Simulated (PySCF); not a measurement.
Compound: C₈H₁₁PSi.
Numbering: `[SiH3:1][c:2]1[cH:3][p:4][cH:5][cH:6][c:7]1[CH:8]1[CH2:9][CH2:10]1`

Geometry (GFN2-xTB, Å), atoms numbered from 1 in this order:
```xyz
21
C8H11PSi angstrom
Si     1.797   -1.578    0.663
C      1.212    0.205    0.400
C      2.004    1.226    0.901
P      1.720    2.932    0.793
C      0.237    2.912   -0.103
C     -0.418    1.775   -0.519
C      0.018    0.476   -0.279
C     -0.791   -0.665   -0.790
C     -2.288   -0.616   -0.848
C     -1.613   -1.500    0.154
H      1.807   -2.302   -0.610
H      0.922   -2.257    1.620
H      3.161   -1.527    1.193
H      2.914    0.947    1.420
H     -0.194    3.874   -0.354
H     -1.334    1.900   -1.084
H     -0.300   -1.206   -1.592
H     -2.793    0.262   -0.474
H     -2.783   -1.072   -1.692
H     -1.637   -2.569    0.010
H     -1.648   -1.200    1.190
```

NICS = −σ at a ghost point: NICS(0) at the centroid of the ring atoms, NICS(1) 1 Å to either side along the normal of their mean plane, zz for the tensor component along that normal. Level: GIAO PBE0/pcSseg-1 (PySCF, non-relativistic, gas phase) on the GFN2-xTB geometry, one conformer.

Rings: 1. C2–C3–P4–C5–C6–C7; 2. C8–C9–C10.

```
set  NICS(0)  NICS(1), two faces  NICS(1)zz, two faces
  P     -6.9       -10.5 / -10.6         -26.2 / -25.5
  Q    -42.3         -8.1 / -8.0         -22.3 / -18.1
```

Which set (ppm) belongs to which ring?

P = 1, Q = 2.
- 1 (6-membered ring with P; formal bonds all aromatic): mean NICS(1)zz -25.9 ppm, shielded.
- 2 (3-membered carbocycle; formal bonds all single): mean NICS(1)zz -20.2 ppm, shielded. C8, C9, C10 have four or more neighbours, so the value isn't read as a sign of a π ring current.

How do the rings differ in shape?

| ring | bond lengths (Å) | rms pucker (Å) | HOMA | nearest outside atom to a NICS(1) probe (Å) |
| --- | --- | --- | --- | --- |
| 1 | 1.385, 1.733, 1.732, 1.377, 1.391, 1.401 | 0.01 | 0.94 | hydrogen 2.69 |
| 2 | 1.499, 1.497, 1.505 | 0.00 | – | hydrogen 1.42 |

HOMA = 1 − mean of α(R − Ropt)² over the ring bonds, with Krygowski's 1993 parameters (CC: Ropt 1.388 Å, α 257.7 Å⁻²; CP: Ropt 1.698 Å, α 118.91 Å⁻²). A dash marks a ring with a four-coordinate atom, a triple bond, no multiple bond or a kind of bond without parameters.

The PBE0/pcSseg-1 NMR shielding run behind this (21 atoms in its input) took 49 s (wall time) on one thread of Arm Neoverse V2, with a peak memory of 1.1 GiB. The machine was shared with other jobs.
